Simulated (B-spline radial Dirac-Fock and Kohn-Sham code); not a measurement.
**Am: non-radiative channels of the N6 vacancy**

System: the Am atom in the configuration 1s2 2s2 2p6 3s2 3p6 3d10 4s2 4p6 4d10 4f14 5s2 5p6 5d10 5f7 6s2 6p6 7s2.

Method: independent-particle rates on relativistic LDA orbitals of the hole state (multipoles up to L = 3, Coulomb Auger matrix elements, transition energies from Dirac-Fock). Computed with an atomic code on a B-spline grid. Kinetic energies are configuration averages from the vacuum level; the two-hole energies are estimated from single-hole states.

| transition | kinetic energy (eV) | width (meV) | share (%) |
| --- | --- | --- | --- |
| N6-O2O5 | 29.95 | 12.1 | 2.7 |
| N6-O1O6 | 70.93 | 32.2 | 7.2 |
| N6-O3O4 | 87.58 | 33.9 | 7.6 |
| N6-O3O5 | 99.17 | 27.7 | 6.2 |
| N6-O2O6 | 144.1 | 32.0 | 7.2 |
| N6-O3O6 | 211.2 | 50.3 | 11.2 |
| N6-O4O6 | 321.3 | 45.7 | 10.2 |
| N6-O5O6 | 330.8 | 66.4 | 14.8 |
| N6-O6O6 | 442.9 | 14.8 | 3.3 |
| N6-O6O7 | 444.1 | 24.2 | 5.4 |

The listed channels hold 76 % of the non-radiative rate. Summed by principal shells, of 0.447 eV in all: NOO 87.2 %, NOP 12.0 %, NOQ 0.4 %.
